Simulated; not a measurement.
Consider the ligand exchange at the Sn–O bond: `C[O][SnH]([Cl])[O][SiH3]` + CH₃SH → `C[O][SnH]([Cl])[S]C` + `O[SiH3]`.

Program: an electronic-structure code. Geometries: PBE0-D4/def2-TZVP. ΔE: electronic, gas phase. CBS: MP2 limit from def2 TZ/QZ plus the TZ coupled-cluster correction, frozen cores. This one scheme is used for every species. def2 core potentials past Kr. For Sn outer-core shells are correlated without core-valence functions, which leaves a few kJ/mol of doubt a bond. Each species was taken in one conformer, which may not be the lowest.

```json
{"level": "HF/def2-TZVPP", "ΔE (eV)": "-0.05"}
{"level": "HF/CBS(def2)", "ΔE (eV)": "-0.02"}
```

Problem. What does CCSD(T)/CBS give? (An estimate is asked.)

Solution. Computed: -0.18 eV. The listed levels differ from it by 0.13, 0.16 eV.

Largest T1 diagnostic among the species: 0.013.

In def2-TZVPP, CCSD(T) changes the Hartree–Fock value by −0.09 eV (the triples alone add −0.02 eV) and MP2 changes it by −0.16 eV.

CCSD(T)/CBS has its own doubt, a few kJ/mol and more with outer-core shells, so smaller differences from it don't rank the levels.

Wall times of runs on species here: PBE0-D4/def2-TZVP relaxation (4 runs), 2.7 s to 3 min each. They ran on 2 to 4 threads of AMD EPYC 7R13 or Intel Xeon 6975P-C (where recorded), plus one NVIDIA H100 GPU for 2 of the runs. Some shared hosts and GPUs; development build.
